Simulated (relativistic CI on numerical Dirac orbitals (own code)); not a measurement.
Line list: Forbidden lines, Lr83+

Calculated at this level of theory: Dirac-Coulomb-Breit CI, orbitals from a KLI potential per configuration, model QED (radiative potential, 1s self-energy scaled to tabulated hydrogen-like ionisation energies), unscaled Slater integrals (own radial code, finite nucleus).

Configurations in the expansion (outside the closed core [Ne]): 3s2.3p6.3d2, 3s2.3p5.3d3, 3s.3p6.3d3, 3s2.3p6.3d.4s, 3s2.3p6.3d.4p, 3s2.3p6.3d.4d, 3s2.3p5.3d2.4s, 3s2.3p6.3d.4f, 3s2.3p5.3d2.4p, 3s2.3p6.4s2, 3s2.3p5.3d2.4d, 3s2.3p6.4s.4p, 3s.3p6.3d2.4s, 3s2.3p6.3d.5s, 3s2.3p6.3d.5p, 3s2.3p6.4p.4d, 3s.3p6.3d2.4p, 3s2.3p6.3d.5d, 3s2.3p6.3d.5f, 3s2.3p6.3d.5g, 3s2.3p6.3d.6p, 3s2.3p6.3d.6f, 3p6.3d4, 3p5.3d5, 3p5.3d4.4s, 3s2.3p6.4s.4d, 3s2.3p5.4s2.4d, 3s2.3p6.4p2, 3s2.3p5.4s.4p2, 3p6.3d3.4s, 3p5.3d3.4s2, 3s.3p6.3d.4s2, 3s.3p6.4s2.4p, 3s.3p6.4s2.4d. Double excitations out of closed p, d and f shells are left out; levels of such configurations are missing from the list, as are those of other unlisted configurations, and high levels can miss mixing partners. These lack a partner that the ground configuration has and come out too high: 3s2.3p5.3d2.4p, 3s2.3p5.3d2.4d.

```csv
λ vac (Å),Lower,Upper,Type,A (s⁻¹),E lower (10³ cm⁻¹),E upper (10³ cm⁻¹)
6.8255,3s2.3p5.3d3 3H°_6 [70],3s2.3p5.3d3 3G°_5 [129],M1,2.88e+10,11840.7,26491.5
6.8297,3s2.3p5.3d3 3D°_3 [73],3s2.3p5.3d3 3D°_2 [131],M1,2.16e+10,12010.6,26652.4
6.8464,3s2.3p5.3d3 3I°_7 [40],3s2.3p5.3d3 3I°_6 [105],E2,1.16e+09,9086.1,23692.2
6.8464,3s2.3p5.3d3 3I°_7 [40],3s2.3p5.3d3 3I°_6 [105],M1,2.79e+10,9086.1,23692.2
6.8642,3s2.3p5.3d3 3F°_4 [75],3s2.3p5.3d3 3F°_3 [135],M1,2.87e+10,12216.9,26785.3
6.8661,3s2.3p5.3d3 5G°_6 [38],3s2.3p5.3d3 3G°_5 [100],M1,2.26e+10,9016.2,23580.4
6.8723,3s2.3p5.3d3 3H°_6 [70],3s2.3p5.3d3 3F°_4 [128],E2,3.85e+09,11840.7,26391.8
6.8833,3s2.3p5.3d3 5G°_5 [37],3s2.3p5.3d3 5G°_4 [98],M1,1.18e+10,8978.5,23506.4
6.8865,3s2.3p5.3d3 3G°_5 [71],3s2.3p5.3d3 3G°_5 [129],M1,1.45e+10,11970.4,26491.5
6.8877,3s2.3p5.3d3 1G°_4 [51],3s2.3p5.3d3 3G°_3 [107],M1,1.78e+10,9288.2,23806.8
6.9161,3s2.3p5.3d3 3G°_5 [41],3s2.3p5.3d3 3G°_5 [100],E2,1.50e+09,9121.4,23580.4
6.9161,3s2.3p5.3d3 3G°_5 [41],3s2.3p5.3d3 3G°_5 [100],M1,6.57e+09,9121.4,23580.4
6.9217,3s2.3p5.3d3 3P°_2 [74],3s2.3p5.3d3 3D°_2 [131],M1,1.06e+10,12205.2,26652.4
6.9240,3s2.3p5.3d3 3H°_6 [48],3s2.3p5.3d3 3I°_6 [105],E2,1.75e+09,9249.8,23692.2
6.9240,3s2.3p5.3d3 3H°_6 [48],3s2.3p5.3d3 3I°_6 [105],M1,1.45e+10,9249.8,23692.2
6.9342,3s2.3p5.3d3 3G°_5 [71],3s2.3p5.3d3 3F°_4 [128],M1,1.18e+10,11970.4,26391.8
6.9406,3s2.3p5.3d3 3P°_2 [74],3s2.3p5.3d3 3P°_1 [130],M1,1.76e+10,12205.2,26613.2
6.9517,3s2.3p5.3d3 3G°_5 [41],3s2.3p5.3d3 5G°_4 [98],M1,1.03e+10,9121.4,23506.4
6.9535,3s2.3p5.3d3 3D°_3 [73],3s2.3p5.3d3 3F°_4 [128],M1,6.80e+09,12010.6,26391.8
6.9593,3s2.3p5.3d3 3P°_2 [76],3s2.3p5.3d3 3P°_2 [133],M1,1.65e+10,12356.5,26725.9
6.9675,3s2.3p5.3d3 3D°_1 [52],3s2.3p5.3d3 3P°_0 [102],M1,1.98e+10,9295.7,23648.1
6.9780,3s2.3p5.3d3 3F°_4 [47],3s2.3p5.3d3 3G°_5 [100],M1,2.31e+09,9249.6,23580.4
6.9780,3s2.3p5.3d3 3H°_6 [48],3s2.3p5.3d3 3G°_5 [100],M1,2.50e+09,9249.8,23580.4
6.9804,3s2.3p5.3d3 3D°_3 [78],3s2.3p5.3d3 3F°_3 [135],M1,7.47e+09,12459.5,26785.3
7.0095,3s2.3p5.3d3 3D°_3 [78],3s2.3p5.3d3 3P°_2 [133],M1,8.43e+09,12459.5,26725.9
7.0142,3s2.3p5.3d3 3F°_4 [47],3s2.3p5.3d3 5G°_4 [98],M1,4.57e+09,9249.6,23506.4
7.0410,3s2.3p5.3d3 3D°_3 [79],3s2.3p5.3d3 3F°_3 [135],M1,5.82e+09,12582.7,26785.3
7.0436,3s2.3p5.3d3 3G°_3 [55],3s2.3p5.3d3 3P°_2 [101],M1,7.77e+09,9436.2,23633.4
7.0706,3s2.3p5.3d3 3D°_3 [79],3s2.3p5.3d3 3P°_2 [133],M1,6.40e+09,12582.7,26725.9
7.0734,3s2.3p5.3d3 1H°_5 [57],3s2.3p5.3d3 3I°_6 [105],M1,4.67e+09,9554.6,23692.2
7.1036,3s2.3p5.3d3 3F°_4 [77],3s2.3p5.3d3 3G°_5 [129],M1,4.78e+09,12414.1,26491.5
7.1046,3s2.3p5.3d3 1D°_2 [58],3s2.3p5.3d3 3P°_2 [101],M1,1.13e+10,9558.1,23633.4
7.1075,3s2.3p5.3d3 3D°_3 [79],3s2.3p5.3d3 3D°_2 [131],M1,7.74e+09,12582.7,26652.4
7.1297,3s2.3p5.3d3 1H°_5 [57],3s2.3p5.3d3 3G°_5 [100],M1,6.08e+09,9554.6,23580.4
7.1364,3s2.3p5.3d3 3F°_4 [56],3s2.3p5.3d3 5G°_4 [98],M1,3.68e+09,9493.7,23506.4
7.1438,3s2.3p5.3d3 1P°_1 [80],3s2.3p5.3d3 3P°_1 [130],M1,1.62e+10,12615.1,26613.2
7.1543,3s2.3p5.3d3 3F°_4 [77],3s2.3p5.3d3 3F°_4 [128],M1,1.60e+10,12414.1,26391.8
7.1713,3s2.3p5.3d3 1P°_1 [81],3s2.3p5.3d3 3P°_2 [133],M1,1.18e+10,12781.3,26725.9
7.1775,3s2.3p5.3d3 3D°_3 [78],3s2.3p5.3d3 3F°_4 [128],M1,5.43e+09,12459.5,26391.8
7.2001,3s2.3p5.3d3 3S°_1 [63],3s2.3p5.3d3 3P°_2 [101],M1,7.70e+09,9744.7,23633.4
7.2402,3s2.3p5.3d3 1G°_4 [65],3s2.3p5.3d3 3G°_5 [100],M1,4.28e+09,9768.7,23580.4
7.2416,3s2.3p5.3d3 3D°_3 [79],3s2.3p5.3d3 3F°_4 [128],M1,6.21e+09,12582.7,26391.8
7.2499,3s2.3p5.3d3 3F°_3 [62],3s2.3p5.3d3 5G°_4 [98],M1,5.14e+09,9713.0,23506.4
34.577,3s2.3p6.3d2 3F_3 [3],3s2.3p6.3d2 3F_4 [11],M1,3.66e+08,2796.2,5688.3
35.763,3s2.3p6.3d2 3F_2 [1],3s2.3p6.3d2 3F_3 [3],M1,3.78e+08,0.0,2796.2
```

Terms are leading LS components. Brackets give the number of a level in order of energy, since labels repeat. The list gives strong lines, with weight on those to low levels, among the lowest 400 of 2019 levels, so that lines to higher ones, which can be the strongest, are missing. Levels whose partners in the same complex of configurations lie outside the list can be far off, and so can their lines. Rates are taken at the computed energies, electric ones in the length gauge.

At this charge energies of transitions that change n are usually good to better than 1 %, and those within a shell (Δn = 0) to a few per cent.

LS names give the leading component of a level, which can be under half, so a name can repeat, a term be missing and a line seem to break the LS rules.

Cost: the run behind this took 4.9 s on one thread of Intel Xeon Platinum 8488C (Sapphire Rapids). The host was shared, so the time is rough.
